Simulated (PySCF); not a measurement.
H$_{3}$GaO$_{2}$Se (SMILES [OH][Ga]([OH])[SeH]), singlet, geometry from GFN2-xTB (such geometries of metal compounds can be far from the true shape).

Input for PySCF:
```python
from pyscf import gto, scf, dft, solvent

mol = gto.Mole()
mol.atom = '''
    Ga    0.30993095   -0.41313505    0.55241937
    O     1.81001882   -1.30946559    0.50506913
    H     2.42054750   -1.38633011   -0.22436879
    O    -0.58094586   -0.47736234    2.05184660
    H    -0.23356797   -0.98614078    2.78379170
    Se   -0.58565416    0.83187557   -1.17015617
    H    -1.71518113    1.19051160   -0.35443944
'''
mol.basis = '6-31g'
mol.verbose = 4
mol.build()

mf = dft.RKS(mol)
mf.xc = 'm062x'
mf = mf.PCM()
mf.with_solvent.method = 'IEF-PCM'
mf.with_solvent.eps = 2.3741
mf.kernel()
```

Q: What does this run give for the HOMO energy, nuclear repulsion energy, dipole moment, Mulliken (on the basis functions themselves) charges in atom order, total energy?

A: 
```json
{
  "HOMO energy": "-8.49 eV",
  "nuclear_repulsion_energy": "539.5393 Eh",
  "dipole_moment": "1.44 D",
  "Mulliken (on the basis functions themselves) charges in atom order": "Ga1 1.02, O2 -0.86, H3 0.43, O4 -0.86, H5 0.43, Se6 -0.20, H7 0.04",
  "total_energy": "-4477.9634 Eh"
}
```

Q: Roughly what does it cost on one core?

A: very roughly 50 core-seconds.
